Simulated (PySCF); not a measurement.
PySCF input for Si(H)2(Me)2 (C2H8Si), SMILES C[SiH2]C, PBE0/def2-TZVPD. Coordinates come from a r2SCAN-D4/def2-SVP optimisation. The isomer is the one that the SMILES or the coordinates give; other isomers of the formula were not compared.

```python
import numpy as np
from pyscf import gto, scf, dft, lo
from pyscf.data import radii
from pyscf.prop.polarizability import rks as pol

mol = gto.M(
    atom='''
    Si    0.00000000    0.00000000   -0.55004725
    C     1.55252567    0.00000000    0.51240404
    C    -1.55252567   -0.00000000    0.51240404
    H     0.00000000    1.20758098   -1.43731550
    H    -0.00000000   -1.20758100   -1.43731550
    H     1.58771844   -0.89060881    1.16077577
    H     2.46260489   -0.00000001   -0.10832953
    H     1.58771844    0.89060881    1.16077576
    H    -2.46260490    0.00000000   -0.10832953
    H    -1.58771845   -0.89060881    1.16077577
    H    -1.58771844    0.89060882    1.16077576
    ''',
    basis='def2-TZVPD',
    charge=0,
    spin=0,
    symmetry=True,
    max_memory=1600,
    verbose=4,
)
mf = dft.RKS(mol, xc='pbe0').density_fit(auxbasis='def2-universal-jkfit')
mf.grids.level = 3
mf.conv_tol = 1e-10
mf.max_cycle = 100
mf.kernel()
mf.analyze()

# [left out here: the lines that compute and print the populations, bond orders and multipoles]
```

Log of the run:

```
PySCF version 2.14.0

[INPUT] verbose = 4
[INPUT] num. atoms = 11
[INPUT] num. electrons = 34
[INPUT] charge = 0
[INPUT] spin (= nelec alpha-beta = 2S) = 0
[INPUT] symmetry True subgroup None
[INPUT] Mole.unit = angstrom
[INPUT] Symbol           X                Y                Z      unit          X                Y                Z       unit  Magmom
[INPUT]  1 Si     0.000000000000   0.000000000000  -0.550047250000 AA    0.000000000000   0.000000000000  -1.039438658070 Bohr   0.0
[INPUT]  2 C      1.552525670000   0.000000000000   0.512404040000 AA    2.933848317657   0.000000000000   0.968303300721 Bohr   0.0
[INPUT]  3 C     -1.552525670000   0.000000000000   0.512404040000 AA   -2.933848317657   0.000000000000   0.968303300721 Bohr   0.0
[INPUT]  4 H      0.000000000000   1.207580980000  -1.437315500000 AA    0.000000000000   2.281997325434  -2.716132649592 Bohr   0.0
[INPUT]  5 H      0.000000000000  -1.207581000000  -1.437315500000 AA    0.000000000000  -2.281997363228  -2.716132649592 Bohr   0.0
[INPUT]  6 H      1.587718440000  -0.890608810000   1.160775770000 AA    3.000353014522  -1.683006735025   2.193548297331 Bohr   0.0
[INPUT]  7 H      2.462604890000  -0.000000010000  -0.108329530000 AA    4.653648795115  -0.000000018897  -0.204713142903 Bohr   0.0
[INPUT]  8 H      1.587718440000   0.890608810000   1.160775760000 AA    3.000353014522   1.683006735025   2.193548278434 Bohr   0.0
[INPUT]  9 H     -2.462604900000   0.000000000000  -0.108329530000 AA   -4.653648814012   0.000000000000  -0.204713142903 Bohr   0.0
[INPUT] 10 H     -1.587718450000  -0.890608810000   1.160775770000 AA   -3.000353033419  -1.683006735025   2.193548297331 Bohr   0.0
[INPUT] 11 H     -1.587718440000   0.890608820000   1.160775760000 AA   -3.000353014522   1.683006753922   2.193548278434 Bohr   0.0

nuclear repulsion = 113.4965689763
point group symmetry = C2v
symmetry origin: [-1.11160363e-09 -1.11160361e-09 -1.11160367e-09]
symmetry axis x: [ 1.00000000e+00 -7.01425608e-10 -3.07687563e-10]
symmetry axis y: [-7.01425608e-10 -1.00000000e+00  2.17904195e-09]
symmetry axis z: [3.07687564e-10 2.17904194e-09 1.00000000e+00]
num. orbitals of irrep A1 = 67
num. orbitals of irrep A2 = 29
num. orbitals of irrep B1 = 53
num. orbitals of irrep B2 = 40
number of shells = 81
number of NR pGTOs = 261
number of NR cGTOs = 189
basis = def2-TZVPD
ecp = {}


******** <class 'pyscf.df.df_jk.DFSymAdaptedRKS'> ********
method = DFSymAdaptedRKS
initial guess = minao
damping factor = 0
level_shift factor = 0
DIIS = <class 'pyscf.scf.diis.CDIIS'>
diis_start_cycle = 1
diis_space = 8
diis_damp = 0
SCF conv_tol = 1e-10
SCF conv_tol_grad = None
SCF max_cycles = 100
direct_scf = False
XC library pyscf.dft.libxc version 7.1.2
    S. Lehtola, C. Steigemann, M. J. T. Oliveira, and M. A. L. Marques,  SoftwareX 7, 1–5 (2018)
XC functionals = pbe0
    C. Adamo and V. Barone,  J. Chem. Phys. 110, 6158 (1999)
    M. Ernzerhof and G. E. Scuseria,  J. Chem. Phys. 110, 5029 (1999)
radial grids:
    Treutler-Ahlrichs [JCP 102, 346 (1995); DOI:10.1063/1.469408] (M4) radial grids

becke partition: Becke, JCP 88, 2547 (1988); DOI:10.1063/1.454033
pruning grids: <function nwchem_prune>
grids dens level: 3
symmetrized grids: True
atomic radii adjust function: <function treutler_atomic_radii_adjust>
small_rho_cutoff = 0
Freeze 0 electrons in irreps []
    34 free electrons in irreps A1 A2 B1 B2
Set gradient conv threshold to 1e-05
Initial guess from minao.
tot grids = 125880
******** <class 'pyscf.df.df.DF'> ********
auxbasis = def2-universal-jkfit
init E= -370.137086186724
HOMO (B2) = -0.355625838700906  LUMO (A1) = -0.0173706491917969  gap/eV = 9.20439
cycle= 1 E= -370.302849975407  delta_E= -0.166  |g|= 0.408  |ddm|= 2.58
HOMO (B1) = -0.261478809838227  LUMO (A1) = 0.0227462564649243  gap/eV = 7.73416
cycle= 2 E= -370.290844881043  delta_E= 0.012  |g|= 0.454  |ddm|= 0.689
HOMO (B2) = -0.325255580555418  LUMO (A1) = 0.0108699230171645  gap/eV = 9.14644
cycle= 3 E= -370.344162264103  delta_E= -0.0533  |g|= 0.0221  |ddm|= 0.301
HOMO (B1) = -0.323354341290282  LUMO (A1) = 0.011757692301309  gap/eV = 9.11886
cycle= 4 E= -370.344292933963  delta_E= -0.000131  |g|= 0.00712  |ddm|= 0.029
HOMO (B1) = -0.324018607667732  LUMO (A1) = 0.0114894680644078  gap/eV = 9.12964
cycle= 5 E= -370.344306865612  delta_E= -1.39e-05  |g|= 0.000999  |ddm|= 0.00839
HOMO (B1) = -0.323970104574393  LUMO (A1) = 0.0115278864895032  gap/eV = 9.12937
cycle= 6 E= -370.344307179443  delta_E= -3.14e-07  |g|= 0.000213  |ddm|= 0.00172
HOMO (B1) = -0.323996805902532  LUMO (A1) = 0.0115226997527742  gap/eV = 9.12995
cycle= 7 E= -370.344307192589  delta_E= -1.31e-08  |g|= 7.04e-05  |ddm|= 0.000343
HOMO (B1) = -0.323986202586415  LUMO (A1) = 0.0115240231361184  gap/eV = 9.12970
cycle= 8 E= -370.344307194033  delta_E= -1.44e-09  |g|= 6.61e-06  |ddm|= 8.6e-05
HOMO (B1) = -0.323986189868776  LUMO (A1) = 0.0115240879351184  gap/eV = 9.12970
[...]
pop of  0 Si 4f+1         0.00005
pop of  0 Si 4f+2         0.00136
pop of  0 Si 4f+3         0.00009
pop of  1 C 1s            1.99990
pop of  1 C 2s            1.08440
pop of  1 C 3s            0.00149
pop of  1 C 4s            0.00248
pop of  1 C 5s            0.00011
pop of  1 C 6s            0.00026
pop of  1 C 2px           1.19942
pop of  1 C 2py           1.13392
pop of  1 C 2pz           1.16441
pop of  1 C 3px           0.00106
pop of  1 C 3py           0.00104
pop of  1 C 3pz           0.00099
pop of  1 C 4px           0.00035
pop of  1 C 4py           0.00020
pop of  1 C 4pz           0.00032
pop of  1 C 3dxy          0.00019
pop of  1 C 3dyz          0.00091
pop of  1 C 3dz^2         0.00016
pop of  1 C 3dxz          0.00105
pop of  1 C 3dx2-y2       0.00095
pop of  1 C 4dxy          0.00036
pop of  1 C 4dyz          0.00046
pop of  1 C 4dz^2         0.00028
pop of  1 C 4dxz          0.00031
pop of  1 C 4dx2-y2       0.00040
pop of  1 C 5dxy          0.00014
pop of  1 C 5dyz          0.00005
pop of  1 C 5dz^2         0.00015
pop of  1 C 5dxz          0.00026
pop of  1 C 5dx2-y2       0.00012
pop of  1 C 4f-3          0.00004
pop of  1 C 4f-2          0.00001
pop of  1 C 4f-1          0.00002
pop of  1 C 4f+0          0.00003
pop of  1 C 4f+1          0.00003
pop of  1 C 4f+2          0.00200
pop of  1 C 4f+3          0.00003
pop of  2 C 1s            1.99990
pop of  2 C 2s            1.08440
pop of  2 C 3s            0.00149
pop of  2 C 4s            0.00248
pop of  2 C 5s            0.00011
pop of  2 C 6s            0.00026
pop of  2 C 2px           1.19942
pop of  2 C 2py           1.13392
pop of  2 C 2pz           1.16441
pop of  2 C 3px           0.00106
pop of  2 C 3py           0.00104
pop of  2 C 3pz           0.00099
pop of  2 C 4px           0.00035
pop of  2 C 4py           0.00020
pop of  2 C 4pz           0.00032
pop of  2 C 3dxy          0.00019
pop of  2 C 3dyz          0.00091
pop of  2 C 3dz^2         0.00016
pop of  2 C 3dxz          0.00105
pop of  2 C 3dx2-y2       0.00095
pop of  2 C 4dxy          0.00036
pop of  2 C 4dyz          0.00046
pop of  2 C 4dz^2         0.00028
pop of  2 C 4dxz          0.00031
pop of  2 C 4dx2-y2       0.00040
pop of  2 C 5dxy          0.00014
pop of  2 C 5dyz          0.00005
pop of  2 C 5dz^2         0.00015
pop of  2 C 5dxz          0.00026
pop of  2 C 5dx2-y2       0.00012
pop of  2 C 4f-3          0.00004
pop of  2 C 4f-2          0.00001
pop of  2 C 4f-1          0.00002
pop of  2 C 4f+0          0.00003
pop of  2 C 4f+1          0.00003
pop of  2 C 4f+2          0.00200
pop of  2 C 4f+3          0.00003
pop of  3 H 1s            1.10501
pop of  3 H 2s            0.00241
pop of  3 H 3s            0.00060
pop of  3 H 2px           0.00030
pop of  3 H 2py           0.00192
pop of  3 H 2pz           0.00122
pop of  3 H 3px           0.00068
pop of  3 H 3py           0.00064
pop of  3 H 3pz           0.00064
pop of  4 H 1s            1.10501
pop of  4 H 2s            0.00241
pop of  4 H 3s            0.00060
pop of  4 H 2px           0.00030
pop of  4 H 2py           0.00192
pop of  4 H 2pz           0.00122
pop of  4 H 3px           0.00068
pop of  4 H 3py           0.00064
pop of  4 H 3pz           0.00064
pop of  5 H 1s            0.86581
pop of  5 H 2s            0.00312
pop of  5 H 3s            0.00199
pop of  5 H 2px           0.00018
pop of  5 H 2py           0.00048
pop of  5 H 2pz           0.00038
pop of  5 H 3px           0.00044
pop of  5 H 3py           0.00029
pop of  5 H 3pz           0.00026
pop of  6 H 1s            0.86138
pop of  6 H 2s            0.00318
pop of  6 H 3s            0.00201
pop of  6 H 2px           0.00071
pop of  6 H 2py           0.00005
pop of  6 H 2pz           0.00025
pop of  6 H 3px           0.00012
pop of  6 H 3py           0.00037
pop of  6 H 3pz           0.00048
pop of  7 H 1s            0.86581
pop of  7 H 2s            0.00312
pop of  7 H 3s            0.00199
pop of  7 H 2px           0.00018
pop of  7 H 2py           0.00048
pop of  7 H 2pz           0.00038
pop of  7 H 3px           0.00044
pop of  7 H 3py           0.00029
pop of  7 H 3pz           0.00026
pop of  8 H 1s            0.86138
pop of  8 H 2s            0.00318
pop of  8 H 3s            0.00201
pop of  8 H 2px           0.00071
pop of  8 H 2py           0.00005
pop of  8 H 2pz           0.00025
pop of  8 H 3px           0.00012
pop of  8 H 3py           0.00037
pop of  8 H 3pz           0.00048
pop of  9 H 1s            0.86581
pop of  9 H 2s            0.00312
pop of  9 H 3s            0.00199
pop of  9 H 2px           0.00018
pop of  9 H 2py           0.00048
pop of  9 H 2pz           0.00038
pop of  9 H 3px           0.00044
pop of  9 H 3py           0.00029
pop of  9 H 3pz           0.00026
pop of  10 H 1s           0.86581
pop of  10 H 2s           0.00312
pop of  10 H 3s           0.00199
pop of  10 H 2px          0.00018
pop of  10 H 2py          0.00048
pop of  10 H 2pz          0.00038
pop of  10 H 3px          0.00044
pop of  10 H 3py          0.00029
pop of  10 H 3pz          0.00026
 [note: PySCF takes these on meta-Lowdin orbitals]
 ** Mulliken atomic charges  **
charge of    0Si =      0.65230
charge of    1C =     -0.59828
charge of    2C =     -0.59828
charge of    3H =     -0.11341
charge of    4H =     -0.11341
charge of    5H =      0.12704
charge of    6H =      0.13146
charge of    7H =      0.12704
charge of    8H =      0.13146
charge of    9H =      0.12704
charge of   10H =      0.12704
Dipole moment(X, Y, Z, Debye): -0.00000, -0.00000,  0.78747
Mulliken charges [ 0.0425 -0.5999 -0.5999 -0.0278 -0.0278  0.2064  0.1937  0.2064  0.1937
  0.2064  0.2064] spin [0. 0. 0. 0. 0. 0. 0. 0. 0. 0. 0.]
lowdin charges [ 0.533  -0.2915 -0.2915 -0.0478 -0.0478  0.0261  0.0206  0.0261  0.0206
  0.0261  0.0261] spin [0. 0. 0. 0. 0. 0. 0. 0. 0. 0. 0.]
meta_lowdin charges [ 0.6523 -0.5983 -0.5983 -0.1134 -0.1134  0.127   0.1315  0.127   0.1315
  0.127   0.127 ] spin [0. 0. 0. 0. 0. 0. 0. 0. 0. 0. 0.]
IAO charges [ 0.8031 -0.7331 -0.7331 -0.1401 -0.1401  0.1557  0.1603  0.1557  0.1603
  0.1557  0.1557] spin [0. 0. 0. 0. 0. 0. 0. 0. 0. 0. 0.]
bond order Si1-C2: Mayer 0.993, Wiberg (Lowdin) 1.151
bond order Si1-C3: Mayer 0.993, Wiberg (Lowdin) 1.151
bond order C2-C3: Mayer -0.004, Wiberg (Lowdin) 0.186
bond order Si1-H4: Mayer 0.956, Wiberg (Lowdin) 0.842
bond order C2-H4: Mayer 0.016, Wiberg (Lowdin) 0.139
bond order C3-H4: Mayer 0.016, Wiberg (Lowdin) 0.139
bond order Si1-H5: Mayer 0.956, Wiberg (Lowdin) 0.842
bond order C2-H5: Mayer 0.016, Wiberg (Lowdin) 0.139
bond order C3-H5: Mayer 0.016, Wiberg (Lowdin) 0.139
bond order H4-H5: Mayer 0.013, Wiberg (Lowdin) 0.103
bond order Si1-H6: Mayer 0.056, Wiberg (Lowdin) 0.156
bond order C2-H6: Mayer 0.949, Wiberg (Lowdin) 0.949
bond order Si1-H7: Mayer 0.029, Wiberg (Lowdin) 0.157
bond order C2-H7: Mayer 0.975, Wiberg (Lowdin) 0.954
bond order H6-H7: Mayer 0.028, Wiberg (Lowdin) 0.128
bond order Si1-H8: Mayer 0.056, Wiberg (Lowdin) 0.156
bond order C2-H8: Mayer 0.949, Wiberg (Lowdin) 0.949
bond order H6-H8: Mayer 0.028, Wiberg (Lowdin) 0.127
bond order H7-H8: Mayer 0.028, Wiberg (Lowdin) 0.128
bond order Si1-H9: Mayer 0.029, Wiberg (Lowdin) 0.157
bond order C3-H9: Mayer 0.975, Wiberg (Lowdin) 0.954
bond order Si1-H10: Mayer 0.056, Wiberg (Lowdin) 0.156
bond order C3-H10: Mayer 0.949, Wiberg (Lowdin) 0.949
bond order H9-H10: Mayer 0.028, Wiberg (Lowdin) 0.128
bond order Si1-H11: Mayer 0.056, Wiberg (Lowdin) 0.156
bond order C3-H11: Mayer 0.949, Wiberg (Lowdin) 0.949
bond order H9-H11: Mayer 0.028, Wiberg (Lowdin) 0.128
bond order H10-H11: Mayer 0.028, Wiberg (Lowdin) 0.127
dipole / D [-0.     -0.      0.7875] traceless quadrupole (Buckingham) / D A [[ 1.2709 -0.     -0.    ]
 [-0.     -0.1823  0.    ]
 [-0.      0.     -1.0886]]
ESP charges [ 0.7484 -0.7227 -0.7227 -0.1783 -0.1783  0.1806  0.1656  0.1806  0.1656
  0.1806  0.1806]
Isotropic polarizability 55.6686098341
Polarizability anisotropy 9.32797679081
```

The run converged.

Cost: about 90 core-seconds (a rough figure).
